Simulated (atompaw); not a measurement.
**Scattering properties, PAW (atompaw) potential for Cu**

atompaw 4.2.0.5 input, output lines left out:

```
Cu 29
GGA-PBE scalarrelativistic loggrid 1500 logderivrange -2 5 176
4 4 3 0 0 0
4 0 1
4 1 0
0 0 0
c
c
c
v
c
c
v
v
2
2.95 2.30 2.30 2.85
y
1.85
n
y
2.3
n
y
0.35
n
custom polynom2 7 10 vanderbiltortho gaussian
3 1 troulliermartins
2.95
2.60
2.95
2.95
1.60
1.60
```

The phase is arctan(r·u′/u) with u = r·R(r), unwrapped; energies in Ry, scanned from -2 to 5 Ry. A pole is an energy at which the radial function vanishes at the test radius. The pseudo phase is shifted by a multiple of π to meet the all-electron one at the reference energy, and phase errors are pseudo minus all-electron; the curves can meet again beyond the range given. Levels narrower than the energy grid can be missing from the lists of poles.

```json
{"channel": "s", "radius (bohr)": "2.97", "reference energy (Ry)": "-0.34", "poles, all-electron": "0.58", "poles, pseudo": "0.58, 4.15", "unbroken range about the reference energy with phases within 0.05 rad": "below 2.8", "phase error 1 Ry above the reference energy (rad)": "-0.000"}
{"channel": "p", "radius (bohr)": "2.97", "reference energy (Ry)": "-0.05", "poles, all-electron": "1.45", "poles, pseudo": "1.44", "unbroken range about the reference energy with phases within 0.05 rad": "below 3.4", "phase error 1 Ry above the reference energy (rad)": "-0.001"}
{"channel": "d", "radius (bohr)": "2.97", "reference energy (Ry)": "-0.37", "poles, all-electron": "-0.32, 3.07", "poles, pseudo": "-0.32, 3.34", "unbroken range about the reference energy with phases within 0.05 rad": "below 3.7", "phase error 1 Ry above the reference energy (rad)": "+0.001"}
```

Phases in the d channel:

| E (Ry) | all-electron | pseudo |
| --- | --- | --- |
| -2.00 | 1.347 | 1.348 |
| -1.52 | 1.319 | 1.319 |
| -1.04 | 1.271 | 1.271 |
| -0.56 | 1.099 | 1.100 |
| -0.08 | -1.856 | -1.856 |
| 0.40 | -2.052 | -2.052 |
| 0.88 | -2.474 | -2.470 |
| 1.36 | -3.691 | -3.659 |
| 1.84 | -4.361 | -4.336 |
| 2.32 | -4.570 | -4.546 |
| 2.80 | -4.672 | -4.645 |
| 3.28 | -4.741 | -4.706 |
| 3.76 | -4.803 | -4.752 |
| 4.24 | -4.877 | -4.793 |
| 4.72 | -4.996 | -4.835 |

The atompaw run behind this took 6.3 s of wall time on one thread (processor not recorded).
